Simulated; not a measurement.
A set of 12 reactions (ligand exchange), with CCSD(T)/CBS values in kJ/mol:

```json
{"reaction": "`[SiH3][AlH][Br]` + `OCS[SiH3]` → `[SiH3]OCS[SiH3]` + `[AlH2][Br]`", "ΔE": "-73.7"}
{"reaction": "`C[SiH2]C=C(F)F` + `[SiH3]S` → `C[SiH2]S[SiH3]` + `C=C(F)F`", "ΔE": "-58.1"}
{"reaction": "`[NH2][Cd][O][SiH3]` + `C[SiH2]N` → `C[SiH2]N[SiH3]` + `[NH2][Cd][OH]`", "ΔE": "51.5"}
{"reaction": "`FB([SiH3])C[SiH3]` + `N[SiH2][SeH]` → `N[SiH2][Se][SiH3]` + `CB(F)[SiH3]`", "ΔE": "-57.5"}
{"reaction": "`N#C[Si](Cl)(Cl)Cl` + `S[SiH2]Cl` → `Cl[SiH2]S[Si](Cl)(Cl)Cl` + `C#N`", "ΔE": "-41.0"}
{"reaction": "`CC[SiH2][SiH3]` + `[OH][Sc]([F])[F]` → `[F][Sc]([F])[O][SiH3]` + `CC[SiH3]`", "ΔE": "-110.0"}
{"reaction": "`N#C[Si](Cl)(Cl)Cl` + `O[SiH3]` → `[SiH3]O[Si](Cl)(Cl)Cl` + `C#N`", "ΔE": "-106.4"}
{"reaction": "`C[CH2][AlH2]` + HBr → `[AlH2][Br]` + `CC`", "ΔE": "-187.3"}
{"reaction": "`O[SiH2]/C(O)=C\\Cl` + `CC(=N)O` → `CC(=N)O[SiH2]O` + `O/C=C\\Cl`", "ΔE": "-123.4"}
{"reaction": "`C=[C](Br)[AlH][CH3]` + `O[SiH](F)F` → `[CH3][AlH][O][SiH](F)F` + `C=CBr`", "ΔE": "-151.9"}
{"reaction": "`CN[SiH2]Cl` + `F[Si](F)(S)Cl` → `F[Si](F)(Cl)S[SiH2]Cl` + CH₃NH₂", "ΔE": "3.5"}
{"reaction": "`CN[SiH2]Cl` + `O[SiH](O)F` → `O[SiH](F)O[SiH2]Cl` + CH₃NH₂", "ΔE": "-53.9"}
```

Program: an electronic-structure code. Geometries: PBE0-D4/def2-TZVP. ΔE: electronic, gas phase. CCSD(T)/CBS is the MP2 limit (def2-TZVPP, def2-QZVPP) plus CCSD(T) − MP2 in def2-TZVPP, frozen cores. This one scheme is used for every species. Double bonds are as drawn, so ΔE can hold a change between cis and trans. Functionals use def2-TZVPP. B3LYP here is the variant with VWN-RPA as its local correlation; programs differ in this. def2 core potentials past Kr. For Br, Cd, Sc, Se outer-core shells are correlated without core-valence functions, which leaves a few kJ/mol of doubt a bond. Scalar relativity is left out up to krypton. Each species was taken in one conformer, which may not be the lowest.

Q: Give the mean, mean absolute and largest difference (level minus CCSD(T)/CBS, kJ/mol) for: r2SCAN-D4, B3LYP-D4, ωB97X-V, ωB97M-V, B2PLYP, PBE, r2SCAN, PBE0, CCSD/def2-TZVPP, MP2/def2-QZVPP, SCS-MP2/def2-QZVPP, HF/CBS(def2), MP2/CBS(def2), CCSD/CBS(def2). (Estimate.)

A: Computed: 
| level | mean | mean absolute | largest |
| --- | --- | --- | --- |
| r2SCAN-D4 | 2.0 | 2.7 | 8.5 |
| B3LYP-D4 | 0.2 | 1.7 | 4.0 |
| ωB97X-V | 1.8 | 2.1 | 5.8 |
| ωB97M-V | 1.1 | 2.0 | -5.6 |
| B2PLYP | 1.4 | 4.3 | 13.0 |
| PBE | 10.1 | 11.3 | 29.7 |
| r2SCAN | 2.6 | 3.2 | 9.2 |
| PBE0 | 6.4 | 6.6 | 21.7 |
| CCSD/def2-TZVPP | 1.4 | 4.2 | 11.3 |
| MP2/def2-QZVPP | -2.3 | 3.2 | -10.9 |
| SCS-MP2/def2-QZVPP | -2.2 | 4.4 | -14.0 |
| HF/CBS(def2) | -6.8 | 17.0 | -31.8 |
| MP2/CBS(def2) | -3.0 | 3.9 | -10.0 |
| CCSD/CBS(def2) | -0.9 | 2.4 | -4.3 |

The largest T1 diagnostic in the set is 0.017, for `[OH][Sc]([F])[F]` (customary mark 0.02).

CCSD(T)/CBS is a level of theory with its own doubt, and the functionals carry their triple-zeta basis error, so these figures describe this set and don't rank the functionals.

Wall-clock times of runs on species here (2 to 14 atoms): PBE0-D4/def2-TZVPP single point (43 runs), 0.3 to 8 s each on 2 to 4 threads, plus one NVIDIA H100 GPU for 4 of the runs; B3LYP-D4/def2-TZVPP single point (43 runs), 0.35 to 9.5 s each on 2 to 4 threads, plus one NVIDIA H100 GPU for 4 of the runs; wB97X-V/def2-TZVPP single point (43 runs), 0.85 to 16 s each on 2 to 4 threads, plus one NVIDIA H100 GPU for 4 of the runs; wB97M-V/def2-TZVPP single point (43 runs), 0.95 to 22 s each on 2 to 4 threads, plus one NVIDIA H100 GPU for 4 of the runs; PBE0-D4/def2-TZVP relaxation (43 runs), 1.3 s to 2.7 min each on 2 to 4 threads, plus one NVIDIA H100 GPU for 4 of the runs; PBE0-D4/def2-TZVP vibrational analysis (34 runs), 3.5 s to 3.5 min each on 2 to 4 threads. They ran on various AMD EPYC, Arm Neoverse and Intel Xeon processors (where recorded). Some hosts and some GPUs were shared, so the times are rough. The program was a development build.
